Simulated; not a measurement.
Spin states of [Zn(OH)2]+, started from a rough parent molecule geometry. Each multiplicity (2, 4) was relaxed separately from this start (or a copy with other small noise):

```xyz
5

Zn     0.0155     0.2031     0.0179
O      1.2430    -0.1525    -1.0849
H      1.7686     0.5423    -1.4996
O     -1.2034    -0.5405     0.9760
H     -1.8237    -0.0524     1.5907
```

Charge 1. Energies are electronic, without zero-point terms. Only these multiplicities were tried. The multiplicity alone is fixed; the spatial state is the one that the search reached.

### Question
Which multiplicity is lowest with PBE0/def2-TZVP (unrestricted), and by how much?

### Answer
Doublet < quartet. The doublet lies lowest; the quartet follows 65.8 kcal/mol above it.

| state | ΔE (kcal/mol) | <S²> | point group | bonding | Hessian |
|---|---|---|---|---|---|
| doublet | 0.0 | 0.77 | C2v | same bonds, bent, 172° | minimum |
| quartet | 65.8 | 3.76 | C2 | same bonds, bent, 85° | minimum |

- doublet: distances Zn1–O2 1.776 Å, Zn1–O4 1.776 Å; angles at Zn1 172°.
- quartet: distances Zn1–O2 2.223 Å, Zn1–O4 2.224 Å; angles at Zn1 85°.
